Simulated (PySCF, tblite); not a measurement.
C6H4FNO2.
SMILES: `O=[N+]([O-])c1cccc(F)c1`

Computed, not measured: PBE0/pcSseg-1 in PySCF (dipole) on a GFN2-xTB geometry, gas phase.

Masses are those of the commonest isotopes; rigid-rotor values at the optimised geometry. 

**Question.** What are A, B and C (MHz)?

**Answer.** Ia = 183.46, Ib = 516.29, Ic = 699.75 u·Å²; 505379 MHz·u·Å²/I gives A = 2755, B = 978.9, C = 722.2 MHz.

**Question.** What kind of rotor is it?

**Answer.** An asymmetric top; Ray's κ = -0.747.

**Question.** What does the inertial defect say?

**Answer.** Planar: Δ = Ic − Ia − Ib = 0.00 u·Å². For a rigid frame Δ = −2 Σ m c², so it vanishes when all atoms lie in the ab plane; here none is more than 0.01 Å from it.

**Question.** Give the coordinates in the principal-axis frame, origin at the centre of mass.

**Answer.** The sense of each axis is arbitrary; atoms in the order of the calculation.
| atom | mass (u) | a (Å) | b (Å) | c (Å) |
| --- | --- | --- | --- | --- |
| O1 | 15.995 | 2.186 | 1.480 | -0.001 |
| N2 | 14.003 | 1.966 | 0.290 | 0.000 |
| O3 | 15.995 | 2.814 | -0.574 | 0.002 |
| C4 | 12.000 | 0.582 | -0.134 | -0.001 |
| C5 | 12.000 | 0.285 | -1.491 | -0.001 |
| C6 | 12.000 | -1.040 | -1.891 | 0.000 |
| C7 | 12.000 | -2.055 | -0.949 | 0.000 |
| C8 | 12.000 | -1.728 | 0.398 | 0.000 |
| F9 | 18.998 | -2.714 | 1.307 | 0.001 |
| C10 | 12.000 | -0.416 | 0.832 | 0.000 |
| H11 | 1.008 | 1.092 | -2.206 | -0.001 |
| H12 | 1.008 | -1.284 | -2.941 | -0.001 |
| H13 | 1.008 | -3.093 | -1.242 | 0.001 |
| H14 | 1.008 | -0.168 | 1.882 | -0.001 |

**Question.** Where do the levels up to J = 4 lie, in cm⁻¹?

**Answer.** Above 0(0,0):
J = 1: 1(0,1) 0.0567, 1(1,1) 0.1160, 1(1,0) 0.1245
J = 2: 2(0,2) 0.1694, 2(1,2) 0.2209, 2(1,1) 0.2466, 2(2,1) 0.4243, 2(2,0) 0.4252
J = 3: 3(0,3) 0.3362, 3(1,3) 0.3778, 3(1,2) 0.4291, 3(2,2) 0.5945, 3(2,1) 0.5988, 3(3,1) 0.9126, 3(3,0) 0.9127
J = 4: 4(0,4) 0.5550, 4(1,4) 0.5861, 4(1,3) 0.6713, 4(2,3) 0.8208, 4(2,2) 0.8332, 4(3,2) 1.1412, 4(3,1) 1.1416, 4(4,1) 1.5844, 4(4,0) 1.5844

**Question.** Predict some low-J microwave lines.

**Answer.** The dipole components are |μa| = 3.19 D, |μb| = 2.34 D, |μc| = 0.00 D; the mirror of this Cs structure is the ab plane, so μc vanishes by symmetry and there are no c-type lines. The squared components, which scale the intensities, stand as 1.00 : 0.54 (a : b). Some lines, for components of 0.1 D or more:

| type | branch | J(Ka,Kc) | MHz | lower level (cm⁻¹) |
| --- | --- | --- | --- | --- |
| a | Q | 3(1,2) ← 3(1,3) | 1538 | 0.378 |
| b | R | 4(1,3) ← 3(2,2) | 2301 | 0.595 |
| b | Q | 2(1,1) ← 2(0,2) | 2315 | 0.169 |
| a | R | 2(1,2) ← 1(1,1) | 3146 | 0.116 |
| a | R | 3(1,3) ← 2(1,2) | 4703 | 0.221 |
| b | R | 2(1,2) ← 1(0,1) | 4921 | 0.057 |
| b | Q | 3(2,1) ← 3(1,2) | 5087 | 0.429 |
| a | R | 3(1,2) ← 2(1,1) | 5471 | 0.247 |
| a | R | 5(4,1) ← 4(4,0) | 8564 | 1.584 |
| b | R | 2(2,1) ← 1(1,0) | 8987 | 0.125 |
| a | R | 5(1,4) ← 4(1,3) | 9016 | 0.671 |
| b | Q | 3(3,0) ← 3(2,1) | 9411 | 0.599 |
| b | Q | 4(3,2) ← 4(2,3) | 9604 | 0.821 |
| b | R | 3(2,2) ← 2(1,1) | 10431 | 0.247 |
| b | Q | 4(4,0) ← 4(3,1) | 13276 | 1.142 |
| b | R | 4(3,1) ← 3(2,2) | 16399 | 0.595 |
| b | R | 5(3,3) ← 4(2,2) | 17811 | 0.833 |
| b | R | 5(4,1) ← 4(3,2) | 21851 | 1.141 |
| b | R | 5(5,1) ← 4(4,0) | 25648 | 1.584 |

**Question.** Estimate the classical rotational partition function at 25 K, 200 K and 500 K.

**Answer.** Point group Cs, symmetry number σ = 1; q = (√π/σ)·√((kT/h)³/(ABC)), k/h = 20836.6 MHz/K: 15100 at 25 K, 342000 at 200 K, 1350000 at 500 K.

Its GFN2-xTB frequencies are all real (lowest 40 cm⁻¹). No vibrational averaging or centrifugal distortion is included, and the geometry carries the error of its method. Quadrupole hyperfine structure (14N) is left out.

Time: 23 s. Hardware: one thread of an x86-64 server (shared host). This is the PBE0/pcSseg-1 job that gave the dipole, with the shieldings it also computed.

The values belong to the conformer `[O:1]=[N+:2]([O-:3])[c:4]1[cH:5][cH:6][cH:7][c:8]([F:9])[cH:10]1`: O1–N2–C4–C5 180°.
